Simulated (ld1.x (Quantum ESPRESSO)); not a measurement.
## Building the TM potential for thorium (LDA (PZ), fully relativistic).

The input file (ld1.x (Quantum ESPRESSO) 7.5):

```
&input
   title='Th', zed=90., rel=2, dft='PZ', iswitch=3,
   config='[Rn] 5f0 6d2 7s2 7p0', rel_dist='average',
   nld=7, rlderiv=3.60, eminld=-5.0, emaxld=5.0, deld=0.02
 /
 &inputp
   pseudotype=2, tm=.true., lloc=3,
   nlcc=.false.,
   file_pseudopw='Th.UPF', file_wfcaegen='ae.wfc', file_wfcncgen='nc.wfc', file_beta='beta', file_chi='chi'
 /
4
6S  1  0   2.00   0.00  1.75  1.75  0.0
6P  2  1   6.00   0.00  2.90  2.90  0.0
6D  3  2   2.00   0.00  3.30  3.30  0.0
5F  4  3   0.00   0.00  2.00  2.00  0.0
 &test
   configts(1)='5f0 6s2 6p6 6d2 7s2 7p0'
 /
```

Command:

```bash
ld1.x < Th.in > Th.out
```

Resulting log (shortened: banner, matrices, multipoles, cross overlaps and the repeated all-electron block are left out):

```
[... start of the log left out ...]

      Wfc   6P  rcut= 2.931  Using Troullier-Martins method

      Wfc   6D  rcut= 3.321  Using Troullier-Martins method

      Wfc   6D  rcut= 3.321  Using Troullier-Martins method

       Warning: n=2, l=0 expected 1 nodes, found 2
       Setting wfc to zero for this iteration
       (This warning will only be printed once per wavefunction)

     ------------------- End of pseudopotential generation -------------------

 classical turning point too close to mesh           7           0          -1
 classical turning point too close to mesh           7           1           1
 classical turning point too close to mesh           7           1          -2
     Computing logarithmic derivative in   3.60189

       Warning: n=2, l=1 expected 0 nodes, found 1
       Setting wfc to zero for this iteration
       (This warning will only be printed once per wavefunction)

       Warning: n=3, l=2 expected 0 nodes, found 1
       Setting wfc to zero for this iteration
       (This warning will only be printed once per wavefunction)

       Warning: n=1, l=0 expected 0 nodes, found 2
       Setting wfc to zero for this iteration
       (This warning will only be printed once per wavefunction)

 %%%%%%%%%%%%%%%%%%%%%%%%%%%%%%%%%%%%%%%%%%%%%%%%%%%%%%%%%%%%%%%%%%%%%%%%%%%%%%
     Error in routine run_pseudo (1):
     Errors in PS-KS equation
 %%%%%%%%%%%%%%%%%%%%%%%%%%%%%%%%%%%%%%%%%%%%%%%%%%%%%%%%%%%%%%%%%%%%%%%%%%%%%%

     stopping ...
```

The run stopped because the pseudo-atom solver did not find the valence states with the expected number of nodes, which is the usual sign of a ghost state.

The run took about 1.1 s on one core of a shared server CPU.
